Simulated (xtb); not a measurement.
CH3OS, charge -1, singlet, geometry from GFN2-xTB (a state made from the parent by changing its charge), atoms displaced at random by about 0.05 Å a coordinate; GFN1-xTB (xtb).

xtb was given this input:
```
$ xtb mol.xyz --gfn 1 --chrg -1 --opt sloppy --json

# file mol.xyz
6

C     -1.46689710     0.44658587     0.06571409
S      0.20415641    -0.39432126    -0.31071009
O      1.25829656     0.57593660     0.18432123
H     -1.53984517     0.55670386     1.17021181
H     -2.16770728    -0.37104038    -0.17968289
H     -1.45992873     1.19404588    -0.54042936
```

**Question.** Predict the main parts of the log of this xtb run.

**Answer.** 
```
   ID    Z sym.   atoms
    1    6 C      1
    2   16 S      2
    3    8 O      3
    4    1 H      4-6

           -------------------------------------------------
          |                Calculation Setup                |
           -------------------------------------------------

           -------------------------------------------------
          |                 G F N 1 - x T B                 |
           -------------------------------------------------

          ...................................................
          :                      SETUP                      :
          :.................................................:
          :  # basis functions                  24          :
          :  # atomic orbitals                  23          :
          :  # shells                           13          :
          :  # electrons                        20          :
          :  # halogen bonds                     0          :
          :  max. iterations                   250          :
          :  Hamiltonian                  GFN1-xTB          :
          :  restarted?                      false          :
          :  GBSA solvation                  false          :
          :  PC potential                    false          :
          :  electronic temp.          300.0000000     K    :
          :  accuracy                    1.0000000          :
          :  -> integral cutoff          0.2500000E+02      :
          :  -> integral neglect         0.1000000E-07      :
          :  -> SCF convergence          0.1000000E-05 Eh   :
          :  -> wf. convergence          0.2000000E-04 e    :
          :  Broyden damping             0.4000000          :
          :  net charge                         -1          :
          :  unpaired electrons                  0          :
          ...................................................

 iter      E             dE          RMSdq      gap      omega  full diag
   1    -12.3102477 -0.123102E+02  0.736E+00    3.69       0.0  T
   2    -12.3430396 -0.327918E-01  0.410E+00    3.41       1.0  T
   3    -12.3421180  0.921586E-03  0.146E+00    3.27       1.0  T
   4    -12.3443785 -0.226055E-02  0.137E-01    3.41       1.0  T
   5    -12.3444487 -0.701881E-04  0.319E-02    3.41       1.3  T
   6    -12.3444514 -0.272729E-05  0.869E-03    3.39       4.7  T
   7    -12.3444519 -0.511944E-06  0.323E-03    3.39      12.7  T
   8    -12.3444520 -0.824920E-07  0.386E-04    3.39     105.7  T
   9    -12.3444520 -0.887367E-09  0.781E-05    3.39     522.8  T
  10    -12.3444520 -0.453326E-10  0.362E-06    3.39   11268.0  T

   *** convergence criteria satisfied after 10 iterations ***

         :::::::::::::::::::::::::::::::::::::::::::::::::::::
         ::                     SUMMARY                     ::
         :::::::::::::::::::::::::::::::::::::::::::::::::::::
         :: total energy             -12.254672198328 Eh    ::
         :: gradient norm              0.208126617293 Eh/a0 ::
         :: HOMO-LUMO gap              3.393990795739 eV    ::
         ::.................................................::
         :: SCC energy               -12.344452030030 Eh    ::
         :: -> electrostatic           0.209368945012 Eh    ::
         :: repulsion energy           0.091103013866 Eh    ::
         :: dispersion energy         -0.001323182165 Eh    ::
         :: halogen bond corr.         0.000000000000 Eh    ::
         :: add. restraining           0.000000000000 Eh    ::
         :: total charge              -1.000000000000 e     ::
         :::::::::::::::::::::::::::::::::::::::::::::::::::::

      -----------------------------------------------------------
     |                   =====================                   |
     |                        A N C O P T                        |
     |                   =====================                   |
     |               Approximate Normal Coordinate               |
[...]
 * total energy  :   -12.2546722 Eh     change       -0.8881784E-13 Eh
 * total energy  :   -12.2737493 Eh     change       -0.1907709E-01 Eh
 * total energy  :   -12.2775051 Eh     change       -0.3755784E-02 Eh
 * total energy  :   -12.2778898 Eh     change       -0.3847125E-03 Eh
 * total energy  :   -12.2779696 Eh     change       -0.7985038E-04 Eh
   *** GEOMETRY OPTIMIZATION CONVERGED AFTER 5 ITERATIONS ***
         :: total energy             -12.277969635404 Eh    ::
[...]
         :: add. restraining           0.000000000000 Eh    ::
         :: total charge              -1.000000000000 e     ::
         :::::::::::::::::::::::::::::::::::::::::::::::::::::

           -------------------------------------------------
          |                Property Printout                |
           -------------------------------------------------

    * Orbital Energies and Occupations

         #    Occupation            Energy/Eh            Energy/eV
      -------------------------------------------------------------
         1        2.0000           -0.5916979             -16.1009
         2        2.0000           -0.4181487             -11.3784
         3        2.0000           -0.3928013             -10.6887
         4        2.0000           -0.3159557              -8.5976
         5        2.0000           -0.3127675              -8.5108
         6        2.0000           -0.2620690              -7.1313
         7        2.0000           -0.2157537              -5.8710
         8        2.0000           -0.2074214              -5.6442
         9        2.0000           -0.1479742              -4.0266
        10        2.0000           -0.0750471              -2.0421 (HOMO)
        11                          0.0559239               1.5218 (LUMO)
        12                          0.0959626               2.6113
        13                          0.1148035               3.1240
        14                          0.1364399               3.7127
        15                          0.1372707               3.7353
        16                          0.2486944               6.7673
        17                          0.2884901               7.8502
        18                          0.2982974               8.1171
        19                          0.3672245               9.9927
        20                          0.4810054              13.0888
        21                          0.4895421              13.3211
       ...                                ...                  ...
        23                          0.7614560              20.7203
      -------------------------------------------------------------
                  HL-Gap            0.1309710 Eh            3.5639 eV
             Fermi-level           -0.0095616 Eh           -0.2602 eV

  Mulliken/CM5 charges         n(s)   n(p)   n(d)
     1C    -0.08744 -0.21866   1.016  3.072  0.000
     2S    -0.08017 -0.07301   1.917  3.930  0.233
     3O    -0.73811 -0.77028   1.803  4.935  0.000
     4H    -0.02394  0.02847   1.024  0.000  0.000
     5H    -0.04557  0.00648   1.046  0.000  0.000
     6H    -0.02478  0.02699   1.025  0.000  0.000

Wiberg/Mayer (AO) data.
largest (>0.10) Wiberg bond orders for each atom

 ---------------------------------------------------------------------------
     #   Z sym  total        # sym  WBO       # sym  WBO       # sym  WBO
 ---------------------------------------------------------------------------
     1   6 C    3.974 --     5 H    0.993     4 H    0.992     6 H    0.992
                             2 S    0.918
     2  16 S    2.438 --     3 O    1.476     1 C    0.918
     3   8 O    1.582 --     2 S    1.476
     4   1 H    1.028 --     1 C    0.992
     5   1 H    1.018 --     1 C    0.993
     6   1 H    1.028 --     1 C    0.992
 ---------------------------------------------------------------------------

Topologies differ in total number of bonds
Writing topology from bond orders to xtbtopo.mol

 dipole moment from electron density (au)
     X       Y       Z
  -1.7088  -0.8501  -0.2017  total (Debye):    4.878

optimized geometry written to: xtbopt.xyz

           -------------------------------------------------
          | TOTAL ENERGY              -12.277969635404 Eh   |
          | GRADIENT NORM               0.004547602952 Eh/α |
          | HOMO-LUMO GAP               3.563902493463 eV   |
           -------------------------------------------------

normal termination of xtb
```
